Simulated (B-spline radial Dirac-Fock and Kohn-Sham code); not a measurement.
# Ionisation of each subshell: Mt

System: atomic meitnerium in the configuration [Rn] 5f14 6d7 7s2 (predicted ground configuration); nuclear rms radius 6.0196 fm (A = 277).

The computed values come from a radial B-spline solver: Dirac-Fock ΔSCF + Breit + QED. No correlation. Energies are counted from the vacuum level. Subshells whose hole state is unreliable or did not converge are left out.

All terms are in eV, carry their sign (relaxation lowers the binding energy) and add up to the binding energy; ⟨r⟩ is the mean radius of the orbital in the initial state.

```csv
subshell,−ε (Koopmans),relaxation,Gaunt,retardation,QED,binding energy,⟨r⟩ (bohr)
K,178806.2,-128.37,-983.43,95.14,-477.04,177312.5,0.010
L1,36070.8,-77.26,-133.51,11.31,-89.13,35782.2,0.042
L2,35020.9,-84.99,-220.60,16.65,-15.20,34716.7,0.033
L3,25718.5,-73.84,-123.01,32.56,-13.21,25541.0,0.046
M1,9689.4,-46.11,-28.83,2.70,-20.30,9596.9,0.112
M2,9194.8,-48.36,-46.22,2.67,-4.32,9098.6,0.104
M3,6943.6,-42.28,-25.10,7.01,-3.89,6879.4,0.127
M4,6185.6,-46.81,-19.72,2.10,1.17,6122.3,0.108
M5,5789.8,-45.03,-14.01,2.27,0.29,5733.4,0.115
N1,2773.4,-24.65,-7.37,0.70,-5.71,2736.4,0.241
N2,2535.1,-25.11,-11.85,0.62,-1.07,2497.7,0.237
N3,1894.9,-21.89,-5.71,1.82,-1.02,1868.1,0.278
N4,1525.3,-22.59,-3.70,0.32,0.37,1499.7,0.270
N5,1418.4,-21.73,-2.25,0.39,0.14,1394.9,0.281
N6,933.1,-23.33,-0.43,-0.13,0.41,909.7,0.261
N7,902.4,-22.88,0.25,-0.11,0.30,880.0,0.266
O1,715.7,-12.33,-1.85,0.16,-1.61,700.1,0.482
O2,609.7,-12.10,-2.95,0.12,-0.25,594.6,0.493
O3,432.7,-10.18,-1.22,0.46,-0.24,421.5,0.574
O5,250.5,-9.05,-0.22,0.06,0.07,241.3,0.639
O6,65.91,-7.46,0.21,-0.06,0.10,58.70,0.765
O7,60.74,-7.22,0.32,-0.05,0.08,53.87,0.784
P1,128.9,-4.64,-0.35,0.02,-0.37,123.6,1.013
P2,90.54,-4.23,-0.53,0.01,-0.04,85.76,1.092
P3,54.50,-2.91,-0.15,0.07,-0.02,51.50,1.337
"P4,5",10.39,-1.49,0.02,0.00,0.02,8.93,2.024
Q1,10.43,-0.54,-0.03,0.00,-0.04,9.82,2.774
```

For the deepest level, K (1s), the Breit terms make up -0.501 % of the binding energy, QED -0.269 % and orbital relaxation -0.072 %.
